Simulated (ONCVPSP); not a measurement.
**Building the ONCV potential for Rn (PBE, scalar-relativistic).**

```
Element                 : radon (Rn)
Generator               : ONCVPSP 4.0.1
Type                    : optimised norm-conserving Vanderbilt (ONCV)
Functional              : PBE
Relativity              : scalar-relativistic
Frozen core             : [Xe] 4f14
Valence charge          : 18
Reference configuration : 5d10 6s2 6p6
Partial waves           : 6s: rc 1.50 bohr, ncon 5, nbas 10, qcut 4.5 1/bohr, 2 projectors, debl 1.5 Ha; 6p: rc 1.50 bohr, ncon 5, nbas 8, qcut 6.7 1/bohr, local; 5d: rc 1.65 bohr, ncon 3, nbas 8, qcut 9.3 1/bohr, 2 projectors, debl 2.2 Ha
Local potential         : the p channel
Core correction         : none
```

All-electron outer shells of the reference configuration (PBE, scalar-relativistic, ld1.x):

```tsv
shell	level (eV)	outermost node (bohr)	outermost maximum (bohr)
5s	-201.65	0.42	0.72
5p	-127.78	0.45	0.81
5d	-46.27	0.48	0.94
6s	-21.88	0.90	1.64
6p	-7.71	1.04	2.06
```

Q: Does this generation succeed?

A: No. ONCVPSP 4.0.1 stopped with "ERROR pspot: first pseudo wave function has node, program will stop": the optimised pseudo-wave of the first projector has a node, so the radial equation cannot be inverted for a potential. It happened in the s channel.

Run time: the ONCVPSP run behind this lasted 0.33 s of wall time on one thread (processor not recorded).
